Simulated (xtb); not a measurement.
xtb input (GFN2-xTB):

```bash
xtb mol.xyz --gfn 2 --ohess tight --chrg 0 --uhf 1
```
mol.xyz:
```
3

Ge     1.78299706     0.42319502     0.03197263
Ge    -0.48755843     0.41047522     0.03739485
H     -1.28461789    -0.82038112     0.03475658
```

Output:

```
           -------------------------------------------------
          |                Calculation Setup                |
           -------------------------------------------------

           -------------------------------------------------
          |                 G F N 2 - x T B                 |
           -------------------------------------------------

        Reference                      10.1021/acs.jctc.8b01176
      * Hamiltonian:
        H0-scaling (s, p, d)           1.850000    2.230000    2.230000
        zeta-weighting                 0.500000
      * Dispersion:
        s8                             2.700000
        a1                             0.520000
        a2                             5.000000
        s9                             5.000000
      * Repulsion:
        kExp                           1.500000    1.000000
        rExp                           1.000000
      * Coulomb:
        alpha                          2.000000
        third order                    shell-resolved
        anisotropic                    true
        a3                             3.000000
        a5                             4.000000
        cn-shift                       1.200000
        cn-exp                         4.000000
        max-rad                        5.000000

          ...................................................
          :                      SETUP                      :
          :.................................................:
          :  # basis functions                  21          :
          :  # atomic orbitals                  19          :
          :  # shells                            7          :
          :  # electrons                         9          :
          :  max. iterations                   250          :
          :  Hamiltonian                  GFN2-xTB          :
          :  restarted?                      false          :
          :  GBSA solvation                  false          :
          :  PC potential                    false          :
          :  electronic temp.          300.0000000     K    :
          :  accuracy                    1.0000000          :
          :  -> integral cutoff          0.2500000E+02      :
          :  -> integral neglect         0.1000000E-07      :
          :  -> SCF convergence          0.1000000E-05 Eh   :
          :  -> wf. convergence          0.1000000E-03 e    :
          :  Broyden damping             0.4000000          :
          :  net charge                          0          :
          :  unpaired electrons                  1          :
          ...................................................

 iter      E             dE          RMSdq      gap      omega  full diag
   1     -4.3052949 -0.430529E+01  0.238E+01    1.06       0.0  T
   2     -4.3064716 -0.117667E-02  0.145E+01    1.03       1.0  T
   3     -4.3062896  0.181927E-03  0.621E-01    0.99       1.0  T
   4     -4.3017603  0.452937E-02  0.143E+00    1.04       1.0  T
   5     -4.3064940 -0.473373E-02  0.264E-01    1.01       1.0  T
   6     -4.3065826 -0.886175E-04  0.690E-02    1.00       1.0  T
[...]
molecular dipole:
                 x           y           z       tot (Debye)
 q only:        0.252       0.489       0.001
   full:        0.268       0.522       0.001       1.491
molecular quadrupole (traceless):
                xx          xy          yy          xz          yz          zz
 q only:        0.735      -0.884      -0.531       0.019       0.049      -0.204
  q+dip:        1.432      -1.349      -0.501       0.016       0.056      -0.931
   full:       -2.611       1.912       0.117       0.046       0.038       2.493

           -------------------------------------------------
          |                Geometry Summary                 |
           -------------------------------------------------

      molecular mass/u    :      146.2630411
   center of mass at/Å    :        0.2330137       0.4502585       0.0358049
  moments of inertia/u·Å² :        0.2361407E+01   0.1994466E+03   0.2018080E+03
rotational constants/cm⁻¹ :        0.7138810E+01   0.8452204E-01   0.8353303E-01

 * 1 selected distances

     #   Z          #   Z                                           value/Å
     1  32 Ge       2  32 Ge                                      2.3435682 (max)

 * 1 distinct bonds (by element types)

   Z      Z             #   av. dist./Å        max./Å        min./Å
  32 Ge  32 Ge          1     2.3435682     2.3435682     2.3435682

           -------------------------------------------------
          |               Frequency Printout                |
           -------------------------------------------------
 projected vibrational frequencies (cm⁻¹)
eigval :       -0.00    -0.00     0.00     0.00     0.00     0.00
eigval :      314.67   347.11   938.21
 reduced masses (amu)
   1: 72.59   2: 72.06   3: 72.63   4: 71.57   5: 72.47   6:  1.01   7: 72.63   8:  2.33
   9:  1.50
 IR intensities (km·mol⁻¹)
   1:  0.14   2:  0.01   3:  0.14   4:  0.16   5:  0.30   6: 39.48   7:  1.76   8:308.85
   9:776.48
 Raman intensities (Ä⁴*amu⁻¹)
   1:  0.00   2:  0.00   3:  0.00   4:  0.00   5:  0.00   6:  0.00   7:  0.00   8:  0.00
   9:  0.00
 output can be read by thermo (or use thermo option).
 writing <g98.out> molden fake output.
 recommended (thermochemical) frequency scaling factor: 1.0
           -------------------------------------------------
          |             Thermodynamic Functions             |
           -------------------------------------------------

c2v symmetry found (for desy threshold:  0.10E+00) used in thermo

          ...................................................
          :                      SETUP                      :
          :.................................................:
          :  # frequencies                           3      :
          :  # imaginary freq.                       0      :
          :  linear?                             false      :
          :  only rotor calc.                    false      :
          :  symmetry                              c2v      :
          :  rotational number                       2      :
          :  scaling factor                  1.0000000      :
          :  rotor cutoff                   50.0000000 cm⁻¹ :
          :  imag. cutoff                  -20.0000000 cm⁻¹ :
          :.................................................:

    mode    ω/cm⁻¹     T·S(HO)/kcal·mol⁻¹    T·S(FR)/kcal·mol⁻¹   T·S(vib)
   ------------------------------------------------------------------------
   ------------------------------------------------------------------------

   temp. (K)  partition function   enthalpy   heat capacity  entropy
                                   cal/mol     cal/K/mol   cal/K/mol   J/K/mol
 298.15  VIB   1.59                  510.389      3.676      2.637
         ROT  0.118E+05              888.752      2.981     21.609
Note: The following floating-point exceptions are signalling: IEEE_DENORMAL
normal termination of xtb
         INT  0.188E+05             1399.141      6.657     24.246
         TR   0.171E+28             1481.254      4.968     40.833
         TOT                        2880.3953    11.6252    65.0792   272.2915

       T/K    H(0)-H(T)+PV         H(T)/Eh          T*S/Eh         G(T)/Eh
   ------------------------------------------------------------------------
    298.15    0.459020E-02    0.823524E-02    0.309212E-01   -0.226860E-01
   ------------------------------------------------------------------------

         :::::::::::::::::::::::::::::::::::::::::::::::::::::
         ::                  THERMODYNAMIC                  ::
         :::::::::::::::::::::::::::::::::::::::::::::::::::::
         :: total free energy          -4.333687374194 Eh   ::
         ::.................................................::
         :: total energy               -4.311001361629 Eh   ::
         :: zero point energy           0.003645032981 Eh   ::
         :: G(RRHO) w/o ZPVE           -0.026331045546 Eh   ::
         :: G(RRHO) contrib.           -0.022686012565 Eh   ::
         :::::::::::::::::::::::::::::::::::::::::::::::::::::

optimized geometry written to: xtbopt.xyz

           -------------------------------------------------
          | TOTAL ENERGY               -4.311001361629 Eh   |
          | TOTAL ENTHALPY             -4.302766126548 Eh   |
          | TOTAL FREE ENERGY          -4.333687374194 Eh   |
          | GRADIENT NORM               0.000021098097 Eh/α |
          | HOMO-LUMO GAP               1.878552215127 eV   |
           -------------------------------------------------

------------------------------------------------------------------------
------------------------------------------------------------------------
 total:
 SCF:
 ANC optimizer:
 analytical hessian:
```
